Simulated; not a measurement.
A nudged elastic band was laid between two geometries of Cl2Zn + H2 (5 atoms, charge 0, multiplicity 1).

Theory: RKS PBE-D4/def2-SVP.

```
movable images  : 5
climbing image  : yes
spring          : 5.0 eV/Å²
optimiser       : quadratic models (default)
start path      : through a guess of the saddle point
force threshold : 0.03 eV/Å
iteration limit : 60
end points      : relaxed
```

Image 0:

```xyz
5
Properties=species:S:1:pos:R:3
Zn 0.298 0.000 0.284
Cl 0.826 0.000 2.327
Cl -0.081 0.000 -1.792
H -2.254 0.000 0.467
H -2.075 0.000 1.218
```

Image 6:

```xyz
5
Properties=species:S:1:pos:R:3
Zn -0.981 0.000 -0.548
Cl 0.196 0.000 2.037
Cl 0.887 0.000 -1.569
H -2.442 0.000 -0.074
H -0.945 0.000 2.659
```

Task: Which bonds break or form, and what moves?

Result: Bonds broken: H4–H5. Bonds formed: Zn1–H4, Cl2–H5. Cl2Zn + H2 becomes ClH + ClHZn.

Task: What energy profile does the band end with?

Result: It converged. The highest image is number 3 of 0 to 6, 1.17 eV above the first end and 0.32 eV above the last; the last end lies 0.85 eV above the first. A vibrational analysis at the climbing image gives one clearly imaginary mode, 692i cm⁻¹: a first-order saddle point. The orbitals stay closed-shell, which can raise the energy where a bond breaks towards radicals; this wasn't checked here.

```json
{"image": "0", "path coordinate (Å)": "0.00", "energy (eV)": "0.00", "H4–H5 (Å)": "0.77", "Zn1–H4 (Å)": "2.56", "Cl2–H5 (Å)": "3.11"}
{"image": "1", "path coordinate (Å)": "0.59", "energy (eV)": "0.06", "H4–H5 (Å)": "0.78", "Zn1–H4 (Å)": "2.49", "Cl2–H5 (Å)": "2.56"}
{"image": "2", "path coordinate (Å)": "1.18", "energy (eV)": "0.51", "H4–H5 (Å)": "0.82", "Zn1–H4 (Å)": "2.03", "Cl2–H5 (Å)": "2.08"}
{"image": "3", "path coordinate (Å)": "1.77", "energy (eV)": "1.17", "H4–H5 (Å)": "1.13", "Zn1–H4 (Å)": "1.68", "Cl2–H5 (Å)": "1.55"}
{"image": "4", "path coordinate (Å)": "2.35", "energy (eV)": "0.93", "H4–H5 (Å)": "1.73", "Zn1–H4 (Å)": "1.55", "Cl2–H5 (Å)": "1.33"}
{"image": "5", "path coordinate (Å)": "2.93", "energy (eV)": "0.87", "H4–H5 (Å)": "2.40", "Zn1–H4 (Å)": "1.54", "Cl2–H5 (Å)": "1.30"}
{"image": "6", "path coordinate (Å)": "3.50", "energy (eV)": "0.85", "H4–H5 (Å)": "3.12", "Zn1–H4 (Å)": "1.54", "Cl2–H5 (Å)": "1.30"}
```

Task: What is the geometry of the highest image?

Result: 
```xyz
5
Properties=species:S:1:pos:R:3
Zn -0.627 0.000 -0.125
Cl 0.211 0.000 2.190
Cl 0.388 0.000 -1.980
H -2.023 0.000 0.804
H -1.234 0.000 1.615
```

Task: What are the harmonic wavenumbers there?

Result: 692i, 102, 220, 375, 427, 923, 940, 1337, 1619 cm⁻¹.

Time of the run: 120 s on 1 thread of Arm Neoverse V1 (shared host), peak memory 0.16 GiB.
